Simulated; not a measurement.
Reactions of C₂H₇CdN, SMILES `C[CH2][Cd][NH2]`.

Computed with an electronic-structure code on PBE0-D4/def2-TZVP structures; ΔE is electronic, products minus reactants. CCSD(T)/CBS adds triple-zeta CCSD(T) − MP2 to the extrapolated MP2 energy (def2 sets, frozen cores). This one scheme is used for every species. Functionals use def2-TZVPP. Elements past krypton have def2 core potentials. For As, Br, Cd outer-core shells are correlated without core-valence functions, which leaves a few kJ/mol of doubt a bond. Scalar relativity is left out up to krypton. One conformer a species, not always the lowest.

```
                                                                     reaction  CCSD(T)/CBS(def2) (eV)
              `C[CH2][Cd][NH2]` + `C[SiH2]Br` → `[NH2][Cd][Br]` + `CC[SiH2]C`                       ?
                         `C[CH2][Cd][NH2]` + CH₃OH → `C[O][Cd][NH2]` + ethane                   -0.31
 `C[CH2][Cd][NH2]` + `C[N](C)[Cd][SH]` → `C[S][Cd][N](C)C` + `[CH3][Cd][NH2]`                    0.09
`C[CH2][Cd][NH2]` + `C[CH2][Zn][CH3]` → `C[CH2][Cd][CH2]C` + `[CH3][Zn][NH2]`                   -0.22
       `C[CH2][Cd][NH2]` + `CCC(C)CC(C)C` → `C[CH](C)[Cd][NH2]` + `CCCC(C)CC`                       ?
                  `C[CH2][Cd][NH2]` + silanol → `[NH2][Cd][O][SiH3]` + ethane                       ?
            `C[CH2][Cd][NH2]` + `CC(O)(F)F` → `C[CH2][Cd][CH3]` + `NC(O)(F)F`                    0.33
     `C[CH2][Cd][NH2]` + `[SiH3]N[AsH2]` → `C[AsH]N[SiH3]` + `[CH3][Cd][NH2]`                   -0.44
                           `C[CH2][Cd][NH2]` + HBr → `[NH2][Cd][Br]` + ethane                   -1.87
```

(1) Fill in the missing values. (Best estimate.)

Largest T1 diagnostic: 0.016, for `C[O][Cd][NH2]`.

Answers

(1) The calculation gave: `C[CH2][Cd][NH2]` + `C[SiH2]Br` → `[NH2][Cd][Br]` + `CC[SiH2]C`: -0.73 eV; `C[CH2][Cd][NH2]` + `CCC(C)CC(C)C` → `C[CH](C)[Cd][NH2]` + `CCCC(C)CC`: +0.13 eV; `C[CH2][Cd][NH2]` + silanol → `[NH2][Cd][O][SiH3]` + ethane: -0.67 eV.

Wall times of runs on species here (2 to 26 atoms): PBE0-D4/def2-TZVPP single point (24 runs), 0.5 to 15 s each on 2 to 6 threads, plus one NVIDIA H100 GPU for 5 of the runs; PBE0-D4/def2-TZVP vibrational analysis (20 runs), 3.5 s to 3.5 min each on 2 to 4 threads, plus one NVIDIA H100 GPU for 3 of the runs. They ran on various AMD EPYC, Arm Neoverse and Intel Xeon processors (where recorded). Some hosts and some GPUs were shared with other jobs. The program was a development build.
